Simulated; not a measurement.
Redistribution: Si(CH3)(NH2)3 + C2H8Si2 → Si(CH3)(NH2)2(SiH3) + C2H7NSi

Species: Si(CH3)(NH2)3, singlet; C2H8Si2 `C=C[SiH2][SiH3]`, singlet; Si(CH3)(NH2)2(SiH3), singlet; C2H7NSi `C=C[SiH2]N`, singlet. The partners trade NH2 for SiH3; both sit on Si, so the bond types are kept.

Shapes, held fixed at every level: PBE0-D4/def2-TZVP. Flexible molecules stand in one conformer, not always the lowest. Programs: an electronic-structure code. Electronic energies: no zero-point or thermal term.

```csv
level,kind,ΔE (kJ/mol),less CCSD(T)/CBS estimate
HF/def2-TZVPP,Hartree–Fock,+30.2,-0.2
B3LYP-D4/def2-TZVPP,global hybrid,+27.5,-2.9
PBE0-D4/def2-TZVPP,global hybrid,+29.0,-1.4
wB97X-V/def2-TZVPP,range-separated hybrid,+28.6,-1.8
CCSD(T)/def2-TZVPP,coupled cluster or CI,+31.4,+1.0
CCSD/def2-TZVPP,coupled cluster or CI,+31.6,+1.2
CCSD(T)/CBS estimate,coupled cluster or CI,+30.4,0.0
```

The highest level, CCSD(T)/CBS estimate, gives ΔE = +30.4 kJ/mol; the levels span +27.5 to +31.6. The column of differences is taken from that level and isn't an error. No measured value is set beside it here. The CBS estimate extrapolates MP2 from def2-TZVPP and def2-QZVPP and adds CCSD(T) − MP2 in the triple-zeta set, cores frozen.

Timing: 19 of the runs behind this (inputs of 11 to 15 atoms) needed 1.8 s to 5.3 min of wall time each (median 6.5 s), on 2 to 4 threads of AMD EPYC 7R13 or Intel Xeon at 2.8 GHz (where recorded), plus one NVIDIA H100 GPU for 4 of the runs. Some hosts and some GPUs were shared, so the times are rough. The program was a development build.
